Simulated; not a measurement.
Results of a calculation; reference values are marked as such.
Species: the krypton ion Kr4+. Configuration: [Ar] 3d10 4s2 4p2. Code: a radial shooting solver on a logarithmic mesh with Libxc functionals. Model: scalar-relativistic Kohn-Sham, PBE, spin-unpolarised, spherical densities, point nucleus.

Normalised radial functions P(r) = r R(r), r in bohr:

```
   r/bohr * 2p, o 3d, + 5s (the largest magnitude, 2.44, reaches the edge; | marks zero, & curves that meet)
  0.00323                             &
 0.003731                             &
 0.004274                             &
 0.004936                             &+
 0.005656                             &+
 0.006531                             o&
 0.007483                             o&
 0.008642                             o&
 0.009901                             o&
  0.01143                             o+*
   0.0131                             o+*
  0.01513                             o+ *
  0.01733                             o+ *
  0.02002                             o+  *
  0.02293                             o+   *
  0.02649                             o+     *
  0.03059                             o+      *
  0.03505                             o+        *
  0.04047                             o+          *
  0.04637                             +o            *
  0.05355                             +o              *
  0.06135                             +o                 *
  0.07085                            +|o                   *
  0.08118                            +| o                    *
  0.09375                            +|  o                     *
   0.1074                           + |  o                       *
    0.124                           + |    o                     *
   0.1421                           + |     o                   *
   0.1641                            +|      o                 *
    0.188                            +|        o            *
   0.2172                             +         o        *
   0.2488                             |+          o   *
   0.2873                             | +         *o
   0.3292                             | +     *     o
   0.3802                             |  + *         o
   0.4356                             |  &           o
    0.503                             | &           o
   0.5809                             |&           o
   0.6656                            +*           o
   0.7686                           + *         o
   0.8806                         +   *       o
    1.017                         +   *     o
    1.165                         +   *   o
    1.346                          +  *  o
    1.542                            +* o
     1.78                             *&
     2.04                             &   +
    2.356                             &     +
    2.699                             &      +
    3.117                             &       +
    3.571                             &      +
    4.124                             &    +
    4.725                             &  +
    5.457                             & +
    6.252                             &+
     7.22                             &
    8.272                             &
    9.553                             &
```

2p: eigenvalue -1706.0 eV, 0 radial nodes, <r> = 0.160 bohr, 90 % of the charge inside 0.261 bohr. 3d: eigenvalue -137.89 eV, 0 radial nodes, <r> = 0.552 bohr, 90 % of the charge inside 0.902 bohr. 5s (empty): eigenvalue -28.809 eV, 4 radial nodes at r = 0.0530, 0.215, 0.618, 1.67 bohr, <r> = 3.07 bohr, 90 % of the charge inside 4.34 bohr.

Cost: the calculation behind this needed 0.1 s on one thread (processor not recorded).
